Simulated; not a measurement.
Reaction (formal exchange of groups at a B–S bond): `CB[S][GeH3]` + `O=COCO` → `CBOC=O` + `OC[S][GeH3]`

Gas-phase electronic energies from the program, PBE0-D4/def2-TZVP geometries. CCSD(T)/CBS adds triple-zeta CCSD(T) − MP2 to the extrapolated MP2 energy (def2 sets, frozen cores). DFT in def2-TZVPP. B3LYP here is the variant with VWN-RPA as its local correlation; programs differ in this. For Ge outer-core shells are correlated without core-valence functions, which leaves a few kJ/mol of doubt a bond. Scalar relativity is left out up to krypton. Each species was taken in one conformer, which may not be the lowest.

Q: Is it downhill or uphill in electronic energy at CCSD(T)/CBS, and by how much? (Estimate.)

A: Computed: Downhill: ΔE = -11.4 kJ/mol.

Q: What do these levels give: PBE-D4, PBE0-D4, ωB97M-V, B2PLYP, r2SCAN, PBE0, B3LYP, SCS-MP2/def2-TZVPP, CCSD(T)/def2-TZVPP, HF/def2-QZVPP, SCS-MP2/def2-QZVPP, CCSD/CBS(def2)? (Estimate.)

A: The calculation gave: PBE-D4 -4.2, PBE0-D4 -4.8, ωB97M-V -9.8, B2PLYP -10.4, r2SCAN -3.7, PBE0 -5.4, B3LYP -13.3, SCS-MP2/def2-TZVPP -9.1, CCSD(T)/def2-TZVPP -5.9, HF/def2-QZVPP -17.0, SCS-MP2/def2-QZVPP -12.9, CCSD/CBS(def2) -14.0 kJ/mol.

Largest T1 diagnostic among the species: 0.015.

In def2-TZVPP, CCSD(T) changes the Hartree–Fock value by +9.1 kJ/mol (the triples alone add +2.6 kJ/mol) and MP2 changes it by +8.6 kJ/mol.

Wall-clock times of runs on species here (9 to 11 atoms): PBE-D4/def2-TZVPP single point (4 runs), 1.8 to 5 s each on 2 to 4 threads; PBE0-D4/def2-TZVP vibrational analysis (2 runs), 1.9 to 4.2 min each on 2 threads. They ran on various Arm Neoverse and Intel Xeon processors. The hosts were shared, so the times are rough. The program was a development build.
